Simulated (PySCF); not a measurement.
The aim was a calculation of AlCl, triplet, at a GFN2-xTB geometry (such geometries of metal compounds can be far from the true shape) (the spin is typed, not shown lowest) with CAMB3LYP/def2-SVPD (PySCF).

The PySCF input:
```python
from pyscf import gto, scf, dft

mol = gto.M(
    atom='''
Al   -0.000000   -0.000000   -1.171944
Cl    0.000000    0.000000    0.896193
''',
    basis='def2-svpd',
    charge=0,
    spin=2,
    verbose=4,
)

mf = dft.UKS(mol)
mf.xc = 'camb3lyp'
mf.omega = 0
mf.kernel()
```

It wrote (shortened):

```
PySCF version 2.14.0

[INPUT] verbose = 4
[INPUT] num. atoms = 2
[INPUT] num. electrons = 30
[INPUT] charge = 0
[INPUT] spin (= nelec alpha-beta = 2S) = 2
[INPUT] symmetry False subgroup None
[INPUT] Mole.unit = angstrom
[INPUT] Symbol           X                Y                Z      unit          X                Y                Z       unit  Magmom
[INPUT]  1 Al     0.000000000000   0.000000000000  -1.171944000000 AA    0.000000000000   0.000000000000  -2.214653193327 Bohr   0.0
[INPUT]  2 Cl     0.000000000000   0.000000000000   0.896193000000 AA    0.000000000000   0.000000000000   1.693559324752 Bohr   0.0

nuclear repulsion = 56.5475902289452
number of shells = 21
number of NR pGTOs = 87
number of NR cGTOs = 51
basis = def2-svpd
ecp = {}

******** <class 'pyscf.dft.uks.UKS'> ********
method = UKS
initial guess = minao
damping factor = 0
level_shift factor = 0
DIIS = <class 'pyscf.scf.diis.CDIIS'>
diis_start_cycle = 1
diis_space = 8
diis_damp = 0
SCF conv_tol = 1e-09
SCF conv_tol_grad = None
SCF max_cycles = 50
direct_scf = True
direct_scf_tol = 1e-13
number electrons alpha = 16  beta = 14
XC library pyscf.dft.libxc version 7.1.2
    S. Lehtola, C. Steigemann, M. J. T. Oliveira, and M. A. L. Marques,  SoftwareX 7, 1–5 (2018)
XC functionals = camb3lyp
    T. Yanai, D. P. Tew, and N. C. Handy,  Chem. Phys. Lett. 393, 51 (2004)
radial grids:
    Treutler-Ahlrichs [JCP 102, 346 (1995); DOI:10.1063/1.469408] (M4) radial grids

becke partition: Becke, JCP 88, 2547 (1988); DOI:10.1063/1.454033
pruning grids: <function nwchem_prune>
grids dens level: 3
symmetrized grids: False
atomic radii adjust function: <function treutler_atomic_radii_adjust>
small_rho_cutoff = 0
Set gradient conv threshold to 3.16228e-05
tot grids = 38064
init E= -721.074380052851

cycle= 1 E= -721.044030612416  delta_E= 0.0303  |g|= 0.291  |ddm|= 1.56
cycle= 2 E= -721.095878617721  delta_E= -0.0518  |g|= 0.164  |ddm|= 0.768
cycle= 3 E= -721.11419387548  delta_E= -0.0183  |g|= 0.0252  |ddm|= 0.267
cycle= 4 E= -721.115606859755  delta_E= -0.00141  |g|= 0.00625  |ddm|= 0.112
cycle= 5 E= -721.115684562742  delta_E= -7.77e-05  |g|= 0.00247  |ddm|= 0.0245
cycle= 6 E= -721.115696338984  delta_E= -1.18e-05  |g|= 0.000879  |ddm|= 0.0091
cycle= 7 E= -721.115698243307  delta_E= -1.9e-06  |g|= 0.000185  |ddm|= 0.00434
cycle= 8 E= -721.115698319361  delta_E= -7.61e-08  |g|= 3.77e-05  |ddm|= 0.000782
cycle= 9 E= -721.115698322513  delta_E= -3.15e-09  |g|= 7.09e-06  |ddm|= 0.000137
cycle= 10 E= -721.115698322609  delta_E= -9.66e-11  |g|= 1.42e-06  |ddm|= 2.02e-05
Extra cycle  E= -721.115698322612  delta_E= -2.39e-12  |g|= 7.05e-07  |ddm|= 2.84e-06
converged SCF energy = -721.115698322612  <S^2> = 2.0016985  2S+1 = 3.0011321
```

Q: What went wrong, and how is it mended?

A: mf.omega = 0 was set on a range-separated functional. The run ends without an error, but with the wrong result: -721.11570 Eh against -702.37119 Eh for the correct input (-18.74 Eh). Mend: drop the line.
```diff
 mf.xc = 'camb3lyp'
-mf.omega = 0
 mf.kernel()
```
